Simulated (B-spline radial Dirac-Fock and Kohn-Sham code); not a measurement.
# Successive ionisation energies of actinium: Dirac-Fock against NIST

Level of theory: multi-electron Dirac-Fock with separately optimised hole states, Breit and Lamb-shift corrections added in first order; a radial finite-basis atomic code. Each value is the difference of the configuration-average energies of two neighbouring ions in their tabulated ground configurations. Electron correlation is not included. NIST's values refer to the lowest levels; many for high charge states are themselves semi-empirical or theoretical. Where a p, d or f shell is open in either ion the computed value averages over both j values and all terms, while the table refers to the lowest levels; that difference holds spin-orbit splitting (largest in heavy or highly charged ions), term energies where several electrons share open shells, and correlation, and it can reach 10 % or more.

| ion | configuration | computed (eV) | NIST (eV) | kind | NIST − computed (eV) |
| --- | --- | --- | --- | --- | --- |
| Ac¹⁴⁺ | [Xe] 4f14 5d7 | 308.0 | 305 ± 3 | theoretical | -3.03 |
| Ac¹⁵⁺ | [Xe] 4f14 5d6 | 333.1 | 330 ± 3 | theoretical | -3.15 |
| Ac¹⁶⁺ | [Xe] 4f14 5d5 | 358.7 | 355 ± 3 | theoretical | -3.73 |
| Ac¹⁷⁺ | [Xe] 4f14 5d4 | 384.8 | 390 ± 3 | theoretical | +5.23 |
| Ac¹⁸⁺ | [Xe] 4f14 5d3 | 411.3 | 416 ± 3 | theoretical | +4.75 |
| Ac¹⁹⁺ | [Xe] 4f14 5d2 | 438.2 | 444 ± 4 | theoretical | +5.83 |
| Ac²⁰⁺ | [Xe] 4f14 5d1 | 465.5 | 470 ± 4 | theoretical | +4.48 |
| Ac²¹⁺ | [Xe] 4f14 | 607.7 | 610 ± 30 | theoretical | +2.35 |
| Ac²²⁺ | [Kr] 4d10 4f14 5s2 5p5 | 638.1 | 640 ± 30 | theoretical | +1.95 |
| Ac²³⁺ | [Kr] 4d10 4f14 5s2 5p4 | 668.8 | 670 ± 30 | theoretical | +1.20 |
| Ac²⁴⁺ | [Kr] 4d10 4f14 5s2 5p3 | 699.9 | 710 ± 40 | theoretical | +10.10 |
| Ac²⁵⁺ | [Kr] 4d10 4f14 5s2 5p2 | 731.3 | 780 ± 40 | theoretical | +48.67 |
| Ac²⁶⁺ | [Kr] 4d10 4f14 5s2 5p1 | 763.1 | 820 ± 40 | theoretical | +56.89 |
| Ac²⁷⁺ | [Kr] 4d10 4f14 5s2 | 889.1 | 920 ± 50 | theoretical | +30.89 |
| Ac²⁸⁺ | [Kr] 4d10 4f14 5s1 | 925.3 | 950 ± 50 | theoretical | +24.66 |
| Ac²⁹⁺ | [Kr] 4d10 4f14 | 1090.9 | 1030 ± 50 | theoretical | -60.94 |
| Ac³⁰⁺ | [Kr] 4d10 4f13 | 1150.2 | 1100 ± 50 | theoretical | -50.22 |
| Ac³¹⁺ | [Kr] 4d10 4f12 | 1210.6 | 1170 ± 60 | theoretical | -40.60 |
| Ac³²⁺ | [Kr] 4d10 4f11 | 1272.1 | 1240 ± 60 | theoretical | -32.09 |
| Ac³³⁺ | [Kr] 4d10 4f10 | 1334.7 | 1310 ± 70 | theoretical | -24.66 |

Question: Where in this range is the largest relative jump, and why?

Answer: From Ac²⁰⁺ (465.5 eV) to Ac²¹⁺ (607.7 eV), a factor of 1.31. The configuration goes from [Xe] 4f14 5d1 to [Xe] 4f14, so the next electron comes out of a deeper subshell.
